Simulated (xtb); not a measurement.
xtb input:

```bash
xtb mol.xyz --gfn 1 --sp --chrg 0 --uhf 0
```
mol.xyz:
```
11

O      2.54337867    -0.20297214    -0.22127023
C      1.48526247    -0.19671782     0.35406590
C      0.22251529     0.30545071    -0.21721732
C     -0.80071793     0.97960813     0.70474372
C     -1.07115216    -0.36433907     0.17244047
F     -2.01079431    -0.49614349    -0.81379430
H      1.40286716    -0.58506376     1.39420051
H      0.27990607     0.67478841    -1.23219863
H     -1.34242310     1.80856646     0.27250203
H     -0.55526505     1.07742978     1.75418328
H     -1.05041173    -1.23066387     0.82142672
```

### Question
Which total energy does the run end on?

### Answer
-20.94380 Eh (GFN1-xTB).
